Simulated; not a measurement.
Program: an electronic-structure code.

Input file:

```yaml
crystal:
  periodic: [false, false, false]
  atoms:
    - { symbol: Al, position_ang: [0.013246, 0.280415, -0.059198] }
    - { symbol: H, position_ang: [0.027015, 0.866552, 1.397528] }
    - { symbol: H, position_ang: [1.295156, -0.012317, -0.91301] }
    - { symbol: Cl, position_ang: [-1.858779, 0.240715, -1.055849] }
    - { symbol: Br, position_ang: [0.052274, -2.614594, 1.145969] }
    - { symbol: H, position_ang: [0.163246, 0.380415, -0.059198] }
basis:
  gaussian: { orbitals: def2-SVP }
hamiltonian:
  xc: hf
neb:
  order_check: false
  images: 7
  f_tol: 0.05
  max_iterations: 8
  final_atoms:
    - { symbol: Al, position_ang: [-0.03435615, -0.71765064, -0.59762759] }
    - { symbol: H, position_ang: [-0.22518044, 0.28212596, 2.59038001] }
    - { symbol: H, position_ang: [1.28730708, 0.10307221, -0.60232884] }
    - { symbol: Cl, position_ang: [-1.83562266, 0.17766035, -1.18782619] }
    - { symbol: Br, position_ang: [-0.05230573, -2.88724046, -0.00044356] }
    - { symbol: H, position_ang: [-0.1971411, -0.46066642, 2.66754516] }
  initial_path: idpp
```

Run as:

```bash
$ dft run input.yaml --threads 1 --pin off --max-ram 2048MiB --backend cpu --events-out ev --progress --plain --runs-dir out
```

Q: What happens when this is run, and what is wrong with the input?

A: The last atom was typed 0.18 Å from the first. The program accepted the input, but its numbers aren't properties of this system. The run ended unconverged.

```
WARN: NEB end point (image 0): max|allowed force component| = 3.464e3 eV/Å (the criterion of neb.relax_end_points is 1.000e-2). That is over neb.f_tol: it is no minimum, so the barrier can be far off. Relax it first
NEB end point (image 8): max|allowed force component| = 2.766e-2 eV/Å (the criterion of neb.relax_end_points is 1.000e-2)
NEB iter   1: max|band force component| = 4.941e1 eV/Å  barrier→ = 0.0000 eV  barrier← = 426.2007 eV  Δτ_max = 0.2000 Å  (293 SCF iters)
NEB iter   2: max|band force component| = 1.159e1 eV/Å  barrier→ = 0.0000 eV  barrier← = 426.2007 eV  Δτ_max = 0.2000 Å  (218 SCF iters)
NEB iter   3: max|band force component| = 5.623e0 eV/Å  barrier→ = 0.0000 eV  barrier← = 426.2007 eV  Δτ_max = 0.2000 Å  (217 SCF iters)
NEB iter   4: max|band force component| = 3.320e0 eV/Å  barrier→ = 0.0000 eV  barrier← = 426.2007 eV  Δτ_max = 0.1996 Å  (222 SCF iters)
NEB iter   5: max|band force component| = 3.128e0 eV/Å  barrier→ = 0.0000 eV  barrier← = 426.2007 eV  Δτ_max = 0.1990 Å  (214 SCF iters)
NEB iter   6: max|band force component| = 3.778e0 eV/Å  barrier→ = 0.0000 eV  barrier← = 426.2007 eV  Δτ_max = 0.1012 Å  (216 SCF iters)
NEB iter   7: max|band force component| = 2.808e0 eV/Å  barrier→ = 0.0000 eV  barrier← = 426.2007 eV  Δτ_max = 0.1005 Å  (221 SCF iters)
NEB iter   8: max|band force component| = 1.640e0 eV/Å  barrier→ = 0.0000 eV  barrier← = 426.2007 eV  Δτ_max = 0.0993 Å  (218 SCF iters)
Error: NEB band did not converge after 8 iterations: max|band force component| = 1.64e0 eV/Å (threshold 5.0e-2); raise `neb.max_iterations` in a new run, which can start from the last band evaluated (`neb.initial_path`, with `crystal.atoms` and `neb.final_atoms` set to its first and last images), …
```

Timing: the run behind this (6 atoms in its input) lasted 80 s of wall time on one thread of Arm Neoverse V1, with a peak memory of 0.16 GiB. The host was shared, and the program was a development build.
